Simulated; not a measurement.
Consider the substitution at a C–S bond: `C[S][Ga]([CH3])[F]` + `CC(N)O` → `CNC(C)O` + `[CH3][Ga]([F])[SH]`.

Isolated molecules relaxed with PBE0-D4/def2-TZVP; ΔE leaves out vibrations. CBS: MP2 limit from def2 TZ/QZ plus the TZ coupled-cluster correction, frozen cores. Functionals use def2-TZVPP. B3LYP here is the variant with VWN-RPA as its local correlation; programs differ in this. For Ga outer-core shells are correlated without core-valence functions, which leaves a few kJ/mol of doubt a bond. Scalar relativity is left out up to krypton. Each species was taken in one conformer, which may not be the lowest.

```csv
level,ΔE (kJ/mol),difference from CCSD(T)/CBS
PBE-D4,15.3,1.5
B3LYP-D4,14.0,0.2
ωB97X-V,10.8,-3.0
ωB97M-V,11.8,-2.0
B2PLYP,13.1,-0.7
PBE,15.1,1.3
r2SCAN,13.5,-0.3
PBE0,12.9,-0.9
B3LYP,13.3,-0.5
HF/def2-TZVPP,8.1,-5.7
CCSD/def2-TZVPP,8.4,-5.4
CCSD(T)/def2-TZVPP,9.3,-4.5
MP2/def2-QZVPP,15.5,1.7
SCS-MP2/def2-QZVPP,14.2,0.4
MP2/CBS(def2),17.4,3.6
CCSD/CBS(def2),12.9,-0.9
CCSD(T)/CBS,13.8,0
```

Largest T1 diagnostic among the species: 0.013.

CCSD(T)/CBS has its own doubt, a few kJ/mol and more with outer-core shells, so smaller differences from it don't rank the levels.

Wall times of runs on species here (8 to 14 atoms): PBE-D4/def2-TZVPP single point (4 runs), 1.1 to 2.8 s each; CCSD(T)/def2-TZVPP single point (4 runs), 80 s to 3.8 min each. They ran on 2 to 4 threads of various AMD EPYC and Arm Neoverse processors. The hosts were shared with other jobs. The program was a development build.
